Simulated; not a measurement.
`C[CH2][AlH][CH3]`, relaxed with RKS PBE-D4/def2-SVP in the Gaussian-basis code of the program from a rough embedded geometry. The force threshold is 0.03 eV/Å; the program also tests the step.

Total charge 0; spin multiplicity 1.

Start:

```xyz
13

C     0.415   -1.196    1.239
C     0.595   -1.177   -0.224
Al   -0.634    0.171   -1.009
C    -0.451    2.109   -0.528
H     0.663   -0.247    1.754
H    -0.608   -1.546    1.539
H     1.129   -1.998    1.681
H     1.682   -0.893   -0.492
H     0.367   -2.201   -0.706
H    -1.714   -0.277   -2.149
H     0.283    2.176    0.276
H    -1.463    2.397   -0.068
H    -0.263    2.682   -1.311
```

| step | energy (eV) | largest force (eV/Å) | largest move (Å) |
| --- | --- | --- | --- |
| 1 | -9841.2006 | 6.421 | 0.000 |
| 2 | -9841.7225 | 1.580 | 0.107 |
| 3 | -9841.7810 | 0.203 | 0.077 |
| 4 | -9841.7823 | 0.216 | 0.092 |
| 5 | -9841.7880 | 0.033 | 0.042 |
| 6 | -9841.7916 | 0.039 | 0.118 |
| 7 | -9841.7928 | 0.045 | 0.032 |
| 8 | -9841.7934 | 0.166 | 0.155 |
| 9 | -9841.7971 | 0.066 | 0.019 |
| 10 | -9841.8018 | 0.023 | 0.114 |
| 11 | -9841.8051 | 0.167 | 0.195 |
| 12 | -9841.8078 | 0.124 | 0.042 |
| 13 | -9841.8116 | 0.137 | 0.152 |
| 14 | -9841.8139 | 0.085 | 0.056 |
| 15 | -9841.8153 | 0.054 | 0.044 |
| 16 | -9841.8163 | 0.050 | 0.058 |
| 17 | -9841.8171 | 0.034 | 0.049 |
| 18 | -9841.8175 | 0.067 | 0.037 |
| 19 | -9841.8179 | 0.017 | 0.055 |

End:

```xyz
13

C     0.693   -1.102    1.265
C     0.371   -1.300   -0.225
Al   -0.404    0.235   -1.205
C    -0.731    1.982   -0.355
H     1.421   -0.278    1.425
H    -0.212   -0.840    1.852
H     1.129   -2.012    1.732
H     1.284   -1.613   -0.787
H    -0.325   -2.162   -0.366
H    -0.782    0.036   -2.758
H    -0.329    2.052    0.677
H    -1.823    2.192   -0.302
H    -0.293    2.811   -0.952
```

Hardware: 4 threads of a server CPU on a shared host. Wall time 17 s, peak host memory 0.16 GiB.
